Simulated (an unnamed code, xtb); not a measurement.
Ranking isomers of C4H8ClFGe

3 gas-phase structures of C4H8ClFGe, from a drawn sample of its isomers (lower ones may exist). Each was relaxed with GFN2-xTB; where two conformers were screened, the lower at r2SCAN-D4/def2-SVP is listed:

A. `F[C@@H]1C[CH2][GeH2][C@H]1Cl`, a singlet
B. `CC/C=[C](\F)[GeH2][Cl]`, a singlet
C. `F[C@@H]1C[CH2][Ge@@H]([Cl])[CH2]1`, a singlet

Estimate their order in r2SCAN-D4/def2-SVP energy at these geometries, lowest first.

Calculated order at r2SCAN-D4/def2-SVP: C (0.0), B (108.6), A (140.9) kJ/mol.

Energies above the lowest of each column, in kJ/mol; the last columns are at B3LYP/def2-SVP geometries:

```json
{"structure": "C", "GFN2-xTB": "0.0", "HF/STO-3G": "0.0", "r2SCAN-D4/def2-SVP": "0.0", "B3LYP/def2-SVP": "0.0", "CCSD(T)/def2-SVP + ΔMP2/def2-TZVPP": "0.0"}
{"structure": "B", "GFN2-xTB": "74.4", "HF/STO-3G": "175.7", "r2SCAN-D4/def2-SVP": "108.6", "B3LYP/def2-SVP": "85.4", "CCSD(T)/def2-SVP + ΔMP2/def2-TZVPP": "111.4"}
{"structure": "A", "GFN2-xTB": "133.5", "HF/STO-3G": "170.9", "r2SCAN-D4/def2-SVP": "140.9", "B3LYP/def2-SVP": "144.2", "CCSD(T)/def2-SVP + ΔMP2/def2-TZVPP": "142.4"}
```

Every level run on C puts it lowest or level with the lowest. Flexible structures stand in one conformer each, not always the lowest. The ΔMP2 step shifts differences by up to 15.1 kJ/mol, which makes them less sure. ΔMP2 is the change of the MP2 energy from the smaller to the larger basis.

Programs: unnamed code, xtb 6.7.1.

Wall time of the runs with 15 atoms in the input: unnamed code (15 runs), 0.32 to 70 s each. They ran on 4 threads of Arm Neoverse V1. The times give a sense of scale. The hosts were shared with other jobs. The unnamed code was a development build.
